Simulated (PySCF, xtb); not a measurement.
Pt(Cp)(Me)2 (C7H11Pt), SMILES [CH3][Pt+2][CH3].c1c[cH-]cc1 (of its parts, which are bonded in the computed structure), charge +1, multiplicity 1.

GFN2-xTB in xtb 6.7.1 at its own geometry gives an orbital gap of 1.34 eV.

Geometry optimised at r2SCAN-D4/def2-SVP. The spin state was assumed, not searched. The isomer is the one that the SMILES or the coordinates give; other isomers of the formula were not compared. The def2 effective core potentials stand for the cores of Pt; spin–orbit coupling is left out.

Q: What does M06-2X/def2-SVP (PySCF) give? (The exact figures need the calculation; the answer reports its results.)

A: gap 5.72 eV (levels -13.00 and -7.29 eV).
